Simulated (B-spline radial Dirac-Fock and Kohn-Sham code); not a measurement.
How the settings move the core levels of Rn⁴⁺

ΔSCF core binding energies without Breit or QED terms, calculated with a radial finite-basis atomic code. Keys: rel is the Hamiltonian (dirac, or spin-free x2c and nr, where L3 and M5 stand for the whole 2p and 3d shells), method is hf or an exchange,correlation pair (spin-unpolarised, also for the hole states), nuc the nuclear model, radius_factor scales its radius, rmax is the box in bohr, h the logarithmic mesh step, order the B-spline order, points the quadrature points per cell, c_factor scales the speed of light, and damp, ndamp, maxit and tol steer the iteration. The run stops when the commutator error falls below 10·tol·max(1, Z/10), or the numerical noise floor, and the energy has settled to about 1e-8 Ha; the virial ratio is −V/T.

Base input:

```json
{"items": [{"Z": 86, "q": 4, "cfg": [[1, 0, 2], [2, 0, 2], [2, 1, 6], [3, 0, 2], [3, 1, 6], [3, 2, 10], [4, 0, 2], [4, 1, 6], [4, 2, 10], [4, 3, 14], [5, 0, 2], [5, 1, 6], [5, 2, 10], [6, 0, 2], [6, 1, 2]], "A": 222, "rrms": 5.6915, "do": "settings", "holes": ["K", "L3", "M5"],
  "settings": [{"rel": "dirac", "method": "hf", "nuc": "fermi", "radius_factor": 1.0, "rmax": 45.0, "h": 0.3, "order": 8, "points": 10, "c_factor": 1.0, "maxit": 60, "damp": 0.5, "ndamp": 3, "tol": 1e-08}]}]}
```

The ground state converged in 10 iterations, with total energy -23598.22886 Ha, virial ratio 1.84455 and highest orbital energy -48.03 eV. ΔSCF binding energies: K (1s) 99027.0 eV, L3 (2p3/2) 14710.4 eV, M5 (3d5/2) 2943.6 eV.

Changes from the base run:

| changed setting | Δ total energy (Ha) | Δ K (eV) | Δ L3 (eV) | Δ M5 (eV) | iterations |
| --- | --- | --- | --- | --- | --- |
| rel = "nr"; rmax = 25.0; c_factor = 0.9 | +1735.01503 | -11165.08 | -118.71 | +79.40 | 10 |
| nuc = "gauss"; radius_factor = 1.2; c_factor = 0.9 | -541.95724 | +3520.82 | +16.02 | -22.39 | 10 |
| rel = "nr" | ? | ? | ? | ? | ? |
| damp = 0.2 | 0.00000 | 0.00 | 0.00 | 0.00 | 9 |
| radius_factor = 1.2 | +3.01499 | -32.57 | +0.19 | +0.05 | 10 |
| order = 7 | +0.00038 | 0.00 | 0.00 | 0.00 | 10 |
| c_factor = 0.9 | -546.79368 | +3571.66 | +15.69 | -22.48 | 10 |

Problem. What does the change rel = "nr" do?

Solution. The total energy moves by +1735.01503 Ha and the binding energies by K -11165.08 eV, L3 -118.71 eV, M5 +79.40 eV; the run takes 10 iterations.
